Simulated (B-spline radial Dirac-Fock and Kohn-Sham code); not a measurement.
# The L2-M45M45 Auger spectrum of Lr⁵¹⁺

System: Lr⁵¹⁺, [Kr] 4d10 4f6.

The computed values come from a radial B-spline solver: Dirac-Fock energy differences between relaxed states, corrected for Breit and QED terms. The two-hole levels come from diagonalising the Coulomb interaction among the jj configurations; intensities are independent-particle Coulomb rates. Kinetic energies are from the vacuum level. Electron correlation is not included. Open outer shells are spectators and are not coupled to the holes.

```
kinetic energy (eV)  J  leading jj holes (weight)  leading LS term (weight)
            16220.0  0                M4M4 (1.00)                ³P0 (0.56)
            16255.2  2                M4M4 (1.00)                ³F2 (0.65)
            16547.4  4                M4M5 (1.00)                ¹G4 (0.83)
            16548.5  1                M4M5 (1.00)                ³P1 (1.00)
            16555.2  2                M4M5 (1.00)                ³P2 (0.51)
            16569.7  3                M4M5 (1.00)                ³F3 (1.00)
            16828.3  0                M5M5 (1.00)                ¹S0 (0.56)
            16858.7  2                M5M5 (1.00)                ¹D2 (0.48)
            16871.3  4                M5M5 (1.00)                ³F4 (0.83)
```

The intensity is shared as follows: 16547.4 eV 67.4 %, 16255.2 eV 18.1 %, 16569.7 eV 8.3 %, 16220.0 eV 1.6 %, 16858.7 eV 1.5 %, 16555.2 eV 1.3 %, 16548.5 eV 1.0 %, 16871.3 eV 0.8 %, 16828.3 eV 0.1 %.

The strongest line, by its leading LS label ¹G4, lies at 16547.4 eV. The mean weight of the leading component is 1.00 in jj and 0.71 in LS coupling, so jj labels describe these levels better.
